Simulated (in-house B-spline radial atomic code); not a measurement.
Successive ionisation energies of radon; each step leads to the configuration of the next row (after the last: [Ne] 3s2 3p1). NIST's values go from ground level to ground level; the uncertainty of those that are theory runs from under 0.1 % in few-electron ions to several per cent in heavy many-electron ones. Computed with a radial B-spline atomic code at the basis-set limit: non-relativistic Hartree-Fock, average of the configuration, point nuclei.

This level leaves out relativity, spin-orbit splitting included, which matters for heavy ions.

```csv
ion,configuration,ionisation energy (eV),tabulated value (eV),computed minus tabulated (eV),highest orbital,largest mean radius (bohr)
Rn67+,[Ar] 3d1,7647.8,7800,-152,3d,0.17301
Rn68+,[Ne] 3s2 3p6,8086.5,8260,-173,3p,0.17228
Rn69+,[Ne] 3s2 3p5,?,?,?,?,?
Rn70+,[Ne] 3s2 3p4,8373.0,8570,-197,3p,0.17122
Rn71+,[Ne] 3s2 3p3,?,?,?,?,?
Rn72+,[Ne] 3s2 3p2,8662.9,9610,-947,3p,0.17017
```

Fill in the row of Rn69+.

ionisation energy (eV): 8229.3; tabulated value (eV): 8410; computed minus tabulated (eV): -181; highest orbital: 3p; largest mean radius (bohr): 0.17175.

Fill in the row of Rn71+.

ionisation energy (eV): 8517.5; tabulated value (eV): 8710; computed minus tabulated (eV): -192; highest orbital: 3p; largest mean radius (bohr): 0.17069.

Time and hardware: 7 timed runs behind this took 0.03 to 0.06 s of wall time each (median 0.04 s), on one thread (processor not recorded).
